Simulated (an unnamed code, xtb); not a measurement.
PBE against PBE0 for [B2F3]+, multiplicity 1. Each level is taken at its own relaxed geometries (xtb for GFN2-xTB; the unnamed code for the rest; where no basis is named, def2-TZVP; correlated levels with the program's default frozen cores; DFT functionals carry a dispersion term only where D3 is named).

The structure compared is the lowest at PBE0 among those that both levels reach and that pass the checks made (modes over 15 cm⁻¹, clear bonding, no singlet with degenerate open orbitals and, where defined, T1 under 0.022 for singlets or 0.03 for open shells and <S²> within 0.1 of the pure value). Its geometry at PBE0:

```xyz
5

F     -1.7128    -0.2205    -0.0080
B     -0.4742    -0.5507    -0.0457
B      0.6759     0.7851     0.0651
F      1.4686     1.7056     0.1415
F      0.0423    -1.7196    -0.1529
```
Charge +1, spin multiplicity 1.

```tsv
quantity	GFN2-xTB	PBE	PBE0	MP2	PBE − PBE0
mean B–B bond (Å)	1.784	1.762	1.766	1.771	-0.004
shortest F–B bond (Å)	1.205	1.230	1.217	1.223	+0.012
longest F–B bond (Å)	1.283	1.297	1.282	1.288	+0.014
highest mode (cm⁻¹)	1823	1710	1780	1778	-70
harmonic zero-point energy (kcal/mol)	9.15	9.63	10.05	10.09	-0.42
```

From some starts the two end differently, for example:
- positions of F1 and B3 exchanged: PBE gives lost B–B, B–F; formed B–F, B–F (bonds: 4 B–F) (Cs minimum); PBE0 gives same bonds (C2v minimum, 0.0 kcal/mol above the structure compared).

The ab initio and DFT runs are restricted. MP2 started from a stationary point reached with PBE0/def2-TZVP. Only some starts were tried; other isomers or loose complexes may lie lower. Modes are matched by rank, not by symmetry. 

PBE0 is itself an approximate functional, so these are differences between two approximations. Differences are taken before rounding.
Bonds are judged by distance (1.2 times the sum of covalent radii, 1.32 for bridging hydrogen, 1.5 where pieces are held stiffly; atoms across a flat four-ring of two O, N, S or halogen bridges, and doubly bridged s-block atoms, are not joined).
